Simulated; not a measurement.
Reaction (silylene formation by 1,1-elimination): `CN([SiH2]F)[SiH2]F` → `CN[SiH2]F` + `F[SiH]`

Calculated with an electronic-structure code (gas phase, PBE0-D4/def2-TZVP geometries, no zero-point term in ΔE). CCSD(T)/CBS adds triple-zeta CCSD(T) − MP2 to the extrapolated MP2 energy (def2 sets, frozen cores). This one scheme is used for every species. Functionals use def2-TZVPP. B3LYP here is the variant with VWN-RPA as its local correlation; programs differ in this. Each species was taken in one conformer, which may not be the lowest.

```json
{"level": "PBE0-D4", "ΔE (kcal/mol)": "66.8"}
{"level": "B3LYP-D4", "ΔE (kcal/mol)": "63.8"}
{"level": "ωB97M-V", "ΔE (kcal/mol)": "63.9"}
{"level": "B2PLYP", "ΔE (kcal/mol)": "63.7"}
{"level": "PBE", "ΔE (kcal/mol)": "60.3"}
{"level": "PBE0", "ΔE (kcal/mol)": "64.4"}
{"level": "B3LYP", "ΔE (kcal/mol)": "59.3"}
{"level": "SCS-MP2/def2-QZVPP", "ΔE (kcal/mol)": "67.9"}
```

(1) What does CCSD(T)/CBS give? (Estimate.)

Largest T1 diagnostic among the species: 0.015.

Results:

(1) Computed: +66.3 kcal/mol. The listed levels differ from it by 0.5, -2.5, -2.4, -2.6, -6.0, -1.9, -7.0, 1.6 kcal/mol.

In def2-TZVPP, CCSD(T) changes the Hartree–Fock value by +2.2 kcal/mol (the triples alone add +0.8 kcal/mol) and MP2 changes it by +6.9 kcal/mol. From PBE to PBE0 (25 % exact exchange), in def2-TZVPP and without D4, ΔE moves by +4.1 kcal/mol.

CCSD(T)/CBS has its own doubt, a few kJ/mol and more with outer-core shells, so smaller differences from it don't rank the levels.

Wall times of runs on species here (3 to 13 atoms): PBE0-D4/def2-TZVPP single point (3 runs), 0.4 to 11 s each on 2 threads, plus one NVIDIA H100 GPU for one of the runs; PBE0-D4/def2-TZVP vibrational analysis (2 runs), 3.7 s to 3.2 min each on 2 threads. The processor was AMD EPYC 7R13 (where recorded). Some hosts and some GPUs were shared, and the program was a development build.
